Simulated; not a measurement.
Reactions of `BO[SiH]([SiH3])Cl`.

Program: an electronic-structure code. Geometries: PBE0-D4/def2-TZVP. ΔE: electronic, gas phase. CCSD(T)/CBS adds triple-zeta CCSD(T) − MP2 to the extrapolated MP2 energy (def2 sets, frozen cores). This one scheme is used for every species, atoms too. Functionals use def2-TZVPP. No spin–orbit coupling; open shells (•) take unrestricted orbitals. Spin–orbit coupling would lower the free atoms: a little for B, Cl, O, Si. One conformer a species, not always the lowest. Close contacts that the SMILES don't draw, and that count in the energies: Cl···B 2.33 Å in `B[Si](O)([SiH3])Cl`.

| reaction | ωB97M-V (kcal/mol) | CCSD(T)/CBS(def2) (kcal/mol) |
| --- | --- | --- |
| `BO[SiH]([SiH3])Cl` + H–F → `F[SiH]([SiH3])Cl` + `BO` | -11.9 | -10.3 |
| `BO[SiH]([SiH3])Cl` + dimethylamine → `CN(C)[SiH]([SiH3])Cl` + `BO` | 4.9 | 5.1 |
| `BO[SiH]([SiH3])Cl` → `B[Si](O)([SiH3])Cl` | 39.2 | 39.6 |
| `BO[SiH]([SiH3])Cl` + `C[SiH2]N` → `BN[SiH2]C` + `O[SiH]([SiH3])Cl` | -2.5 | -2.3 |
| `BO[SiH]([SiH3])Cl` → B• + Cl• + 6 H• + O• + 2 Si• | 895.7 | 893.1 |
| `BO[SiH]([SiH3])Cl` + H₂S → `BO[SiH](S)Cl` + SiH₄ | -17.4 | -16.4 |
| `BO[SiH]([SiH3])Cl` + `SBS` → `BSBS` + `O[SiH]([SiH3])Cl` | 13.8 | 12.9 |
| `BO[SiH]([SiH3])Cl` + `C=N` → `C=N[SiH]([SiH3])Cl` + `BO` | 8.5 | 9.0 |

Largest T1 diagnostic: 0.015, for `BSBS`.

Wall-clock times of runs on species here (2 to 16 atoms): PBE0-D4/def2-TZVPP single point (17 runs), 0.15 to 10 s each; PBE0-D4/def2-TZVP vibrational analysis (13 runs), 1.2 s to 9.1 min each. They ran on 2 to 8 threads of various AMD EPYC, Arm Neoverse and Intel Xeon processors (where recorded). Some hosts were shared, so the times are rough. The program was a development build.
